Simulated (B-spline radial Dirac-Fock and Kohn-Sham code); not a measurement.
## Electron momentum distribution of Db⁸⁴⁺: Compton profiles

System: dubnium as Db⁸⁴⁺, 1s2 2s2 2p6 3s2 3p6 3d3 (predicted ground configuration).

These are calculated numbers from a radial atomic solver; the model is the impulse approximation on configuration-average Dirac-Fock orbitals. pz is in atomic units of momentum; subshell profiles are per electron, for a selection of subshells; open shells are spread over both j values by their weights.

| pz | J total | J 1s1/2 | J 3p1/2 | J 3d3/2 | J 3d5/2 |
| --- | --- | --- | --- | --- | --- |
| 0 | 0.4447 | 0.00591 | 0.0260 | 0.0190 | 0.0198 |
| 1 | 0.4437 | 0.00591 | 0.0260 | 0.0190 | 0.0198 |
| 1.2 | 0.4433 | 0.00591 | 0.0260 | 0.0190 | 0.0198 |
| 1.4 | 0.4428 | 0.00591 | 0.0260 | 0.0190 | 0.0198 |
| 1.6 | 0.4422 | 0.00591 | 0.0260 | 0.0190 | 0.0198 |
| 1.8 | 0.4415 | 0.00591 | 0.0260 | 0.0190 | 0.0198 |
| 2 | 0.4408 | 0.00591 | 0.0260 | 0.0190 | 0.0198 |
| 2.5 | 0.4386 | 0.00591 | 0.0260 | 0.0190 | 0.0198 |
| 3 | 0.4359 | 0.00590 | 0.0259 | 0.0190 | 0.0198 |
| 4 | 0.4289 | 0.00590 | 0.0258 | 0.0190 | 0.0198 |
| 5 | 0.4200 | 0.00589 | 0.0257 | 0.0190 | 0.0198 |
| 7 | 0.3962 | 0.00586 | 0.0249 | 0.0189 | 0.0197 |
| 10 | 0.3485 | 0.00581 | 0.0224 | 0.0186 | 0.0193 |
| 15 | 0.2571 | 0.00568 | 0.0154 | 0.0168 | 0.0172 |
| 20 | 0.1815 | 0.00550 | 0.00825 | 0.0132 | 0.0131 |
| 30 | 0.09936 | 0.00504 | 0.00170 | 0.00570 | 0.00525 |
| 40 | 0.06021 | 0.00449 | 0.00101 | 0.00197 | 0.00167 |
| 60 | 0.02432 | 0.00335 | 0.000771 | 0.000230 | 0.000166 |
| 100 | 0.006646 | 0.00165 | 0.000175 | 7.59e-06 | 4.01e-06 |

J(0) = 0.4447. The 3p3/2 subshell gives the largest part, 27 %.

Mean momentum ⟨p⟩ by subshell (a.u.): 1s1/2 148, 2s1/2 52.7, 2p1/2 67.4, 2p3/2 48.8, 3s1/2 26.7, 3p1/2 31.4, 3p3/2 26.1, 3d3/2 31.0, 3d5/2 29.6.
